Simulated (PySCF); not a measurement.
CH8FNSi2, SMILES N[SiH2]C[SiH2]F.

Geometry optimised at PBE0-D3(BJ)/def2-SVP. The structure was generated by enumeration, and PubChem lists no compound with its InChIKey, so it may never have been made. The values are those of a single conformer.

Two levels are set side by side: TDA-PBE/def2-SVPD (PySCF) and TDA-B3LYP/def2-SVPD (PySCF). Vertical, same geometry. The lowest singlet is HOMO→LUMO 99 % with PBE and HOMO→LUMO 89 % with the other functional; states are paired by order. Differences are taken from unrounded values.

```json
[
 {"quantity": "lowest singlet excitation (eV)", "TDA-B3LYP": "6.11"},
 {"quantity": "lowest triplet excitation (TDA) (eV)", "TDA-B3LYP": "5.77"}
]
```

**Question.** What does TDA-PBE give, and how far is it from TDA-B3LYP? (The exact figures need the calculation; the answer reports its results.)

**Answer.** 
| quantity | TDA-PBE | TDA-PBE minus TDA-B3LYP |
|---|---|---|
| lowest singlet excitation (eV) | 5.42 | -0.69 |
| lowest triplet excitation (TDA) (eV) | 5.21 | -0.56 |

A lower first singlet is the usual sign of a functional without exact exchange. Differences between two approximate levels are no errors against the true value.

Rough cost on one machine, each run with all the roots and properties that it gave: TDA-B3LYP against TDA-PBE about 2 times.
